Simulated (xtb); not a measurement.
Intended: C4H9OSn, charge +1, singlet, at a GFN2-xTB geometry (such geometries of metal compounds can be far from the true shape), atoms displaced at random by about 0.06 Å a coordinate, GFN2-xTB run with xtb.

xtb was given this input:
```
$ xtb mol.xyz --gfn 2 --chrg 1 --uhf 0 --opt --iterations 3 --json

# file mol.xyz
15

Sn     0.57674339     0.98833375     0.97033366
O     -0.10622925    -0.15937031    -0.26471277
C     -0.68775731    -1.18700731    -1.15741284
C      0.35022565    -2.17409218    -1.41731466
C     -1.81249826    -1.85801320    -0.56295590
C     -1.03506579    -0.42996599    -2.48450009
H      0.03974648    -2.99310512    -2.10444830
H      0.64264434    -2.72282298    -0.53155969
H      1.34887604    -1.78026398    -1.82754584
H     -1.71146702    -2.36639246     0.42457077
H     -2.53339903    -2.41632932    -1.26628481
H     -2.71871811    -1.04731938    -0.28923901
H     -0.12558665     0.07603565    -2.89565127
H     -1.58686240     0.40643951    -2.14783429
H     -1.25420082    -1.18023664    -3.28312857
```

It wrote (shortened):

```
          :  Broyden damping             0.4000000          :
          :  net charge                          1          :
          :  unpaired electrons                  0          :
          ...................................................

 iter      E             dE          RMSdq      gap      omega  full diag
   1    -17.2356859 -0.172357E+02  0.214E+01    0.40       0.0  T
   2    -18.2499501 -0.101426E+01  0.157E+01    6.84       1.0  T
   3    -18.8837613 -0.633811E+00  0.468E+00    6.37       1.0  T

   *** convergence criteria cannot be satisfied within 3 iterations ***

         #    Occupation            Energy/Eh            Energy/eV
      -------------------------------------------------------------
         1        2.0000           -0.9497328             -25.8435
       ...           ...                  ...                  ...
        11        2.0000           -0.6784091             -18.4605
        12        2.0000           -0.6560743             -17.8527
        13        2.0000           -0.6487680             -17.6539
        14        2.0000           -0.6459010             -17.5759
        15        2.0000           -0.6365265             -17.3208
ERROR STOP

Error termination. Backtrace:
        16        2.0000           -0.6250505             -17.0085
        17        2.0000           -0.6178705             -16.8131 (HOMO)
        18                         -0.3837210             -10.4416 (LUMO)
        19                         -0.3827976             -10.4165
        20                         -0.3121745              -8.4947
        21                         -0.2461038              -6.6968
        22                         -0.2397816              -6.5248
       ...                                ...                  ...
        38                          0.1991839               5.4201
      -------------------------------------------------------------
                  HL-Gap            0.2341495 Eh            6.3715 eV
             Fermi-level           -0.5007957 Eh          -13.6273 eV

########################################################################
[ERROR] Program stopped due to fatal error
-3- Single point calculation terminated
-2- xtb_calculator_singlepoint: Electronic structure method terminated
-1- scf: Self consistent charge iterator did not converge
########################################################################

abnormal termination of xtb
```

Q: What went wrong, and how is it mended?

A: --iterations 3 is too few SCF cycles. The run doesn't converge: `-1- scf: Self consistent charge iterator did not converge`. Mend: leave the default.
```diff
-$ xtb mol.xyz --gfn 2 --chrg 1 --uhf 0 --opt --iterations 3 --json
+$ xtb mol.xyz --gfn 2 --chrg 1 --uhf 0 --opt --json
```
The mended run converges to -18.96235 Eh.
